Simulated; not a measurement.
Reactions of `CN[SiH]([SiH3])Cl`.

Calculated with an electronic-structure code (gas phase, PBE0-D4/def2-TZVP geometries, no zero-point term in ΔE). CCSD(T)/CBS is the MP2 limit (def2-TZVPP, def2-QZVPP) plus CCSD(T) − MP2 in def2-TZVPP, frozen cores. This one scheme is used for every species. DFT in def2-TZVPP. B3LYP here is the variant with VWN-RPA as its local correlation; programs differ in this. Elements past krypton have def2 core potentials. For I outer-core shells are correlated without core-valence functions, which leaves a few kJ/mol of doubt a bond. One conformer a species, not always the lowest.

| reaction | ωB97M-V (kJ/mol) | B3LYP-D4 (kJ/mol) | PBE0-D4 (kJ/mol) |
| --- | --- | --- | --- |
| `CN[SiH]([SiH3])Cl` + NH₃ → `N[SiH]([SiH3])Cl` + CH₃NH₂ | 5 | 6 | 5 |
| `CN[SiH]([SiH3])Cl` + `IC1CO1` → `[SiH3][C@H]1O[C@@H]1I` + `CN[SiH2]Cl` | 4 | 10 | 18 |
| `CN[SiH]([SiH3])Cl` + `BC(C)F` → `BC(C)(F)[SiH3]` + `CN[SiH2]Cl` | -1 | 9 | 10 |
| `CN[SiH]([SiH3])Cl` + `BOCO` → `BO[SiH]([SiH3])Cl` + `CNCO` | -35 | -33 | -32 |
| `CN[SiH]([SiH3])Cl` + `CNC` → `CN(C)[SiH]([SiH3])Cl` + CH₃NH₂ | -1 | -1 | -1 |
| `CN[SiH]([SiH3])Cl` + `CC[Si]S` → `CC[Si]SC` + `N[SiH]([SiH3])Cl` | -22 | -23 | -24 |
| `CN[SiH]([SiH3])Cl` + `F[SiH2]SS` → `CN[SiH](S)Cl` + `F[SiH2]S[SiH3]` | -176 | -166 | -165 |
| `CN[SiH]([SiH3])Cl` + `N[Si](O)(F)Cl` → `CO[Si](N)(F)Cl` + `N[SiH]([SiH3])Cl` | 14 | 12 | 17 |
| `CN[SiH]([SiH3])Cl` + `CB(O)F` → `CB(F)O[SiH3]` + `CN[SiH2]Cl` | -89 | -85 | -68 |
| `CN[SiH]([SiH3])Cl` + `NCF` → `FCN[SiH3]` + `CN[SiH2]Cl` | -46 | -39 | -27 |

Q: Give the CCSD(T)/CBS values in the same order. (An estimate is asked.)

A: Computed: 6, 5, 6, -38, -2, -25, -175, 17, -87, -43 kJ/mol.

Largest T1 diagnostic: 0.014, for `CC[Si]SC`.

Wall times of runs on species here (4 to 16 atoms): PBE0-D4/def2-TZVPP single point (25 runs), 0.46 to 10 s each; PBE0-D4/def2-TZVP vibrational analysis (22 runs), 7.5 s to 9.1 min each. They ran on 2 to 8 threads of various AMD EPYC, Arm Neoverse and Intel Xeon processors (where recorded). Some hosts were shared with other jobs. The program was a development build.
